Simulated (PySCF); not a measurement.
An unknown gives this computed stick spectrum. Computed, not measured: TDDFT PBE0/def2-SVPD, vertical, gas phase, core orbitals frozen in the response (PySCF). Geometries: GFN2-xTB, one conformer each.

```tsv
state	ν̃ (cm⁻¹)	f	main configurations (H = HOMO, L = LUMO)
S1	72180	0.0002	H→L (97%)
S2	72940	0.0060	H-1→L (97%)
S3	75610	0.0003	H-2→L (95%)
S4	77390	0.044	H→L+1 (85%), H-3→L (11%)
S5	77750	0.029	H-1→L+1 (93%)
S6	78980	0.036	H→L+2 (61%), H-3→L (32%)
S7	79910	0.016	H-1→L+2 (61%), H-2→L+1 (31%)
S8	80140	0.094	H-2→L+1 (58%), H-1→L+2 (32%)
```

Triplets computed (Tamm–Dancoff): 8.68, 8.85, 9.07 eV.

Problem. Which structure fits?
A. `C1C[C@]2(F)C[C@H]1CC2`
B. `CCCCC(F)(F)F`
C. `FCC[C@H]1CC12CC2`
D. `C1C(CCC(=C)C1)F`
E. `C[C@@H]1C[C@H](F)[C@@H]2C[C@@H]21`

Solution. B. Its S1, at 8.95 eV, is the highest among the candidates; the nearest of the others has S1 at 7.82 eV. S1 is HOMO→LUMO (97%). Löwdin shares by element: HOMO (one of a set within 0.03 eV) carbon 52% or more, hydrogen 10% or more (atoms not listed hold the other 37%); LUMO carbon 48% or more (atoms not listed hold the other 52%). At the same level the other candidates give, for their lowest levels:
- `C=C1CCC(F)CC1`: 6.85 eV (f 0.141); 7.10 eV (f 0.212); 7.42 eV (f 0.001); 7.70 eV (f 0.013); 7.86 eV (f 0.106); T1 4.40 eV; HOMO -7.36, LUMO 0.11 eV
- `FCC[C@H]1CC12CC2`: 7.60 eV (f 0.011); 7.86 eV (f 0.012); 7.91 eV (f 0.031); 8.02 eV (f 0.006); 8.05 eV (f 0.020); T1 7.46 eV; HOMO -7.88, LUMO 0.82 eV
- `F[C@]12CC[C@H](CC1)C2`: 7.82 eV (f 0.000); 8.00 eV (f 0.004); 8.45 eV (f 0.022); 8.58 eV (f 0.012); 8.70 eV (f 0.008); T1 7.66 eV; HOMO -8.32, LUMO 0.61 eV
- `C[C@@H]1C[C@H](F)[C@@H]2C[C@@H]21`: 7.65 eV (f 0.003); 7.80 eV (f 0.001); 8.12 eV (f 0.026); 8.23 eV (f 0.001); 8.31 eV (f 0.028); T1 7.53 eV; HOMO -8.14, LUMO 0.68 eV

Shape of the structure used: `[CH3:1][CH2:2][CH2:3][CH2:4][C:5]([F:6])([F:7])[F:8]`: C1–C2–C3–C4 -179°, C2–C3–C4–C5 180°, C3–C4–C5–F6 180°.

Timing: 5 timed runs behind this (TDDFT PBE0/def2-SVPD; inputs of 17 to 19 atoms) took 50 to 80 s of wall time each (median 63 s), on one thread of various Arm Neoverse and Intel Xeon processors (where recorded). Some hosts were shared with other jobs, which can slow a run.
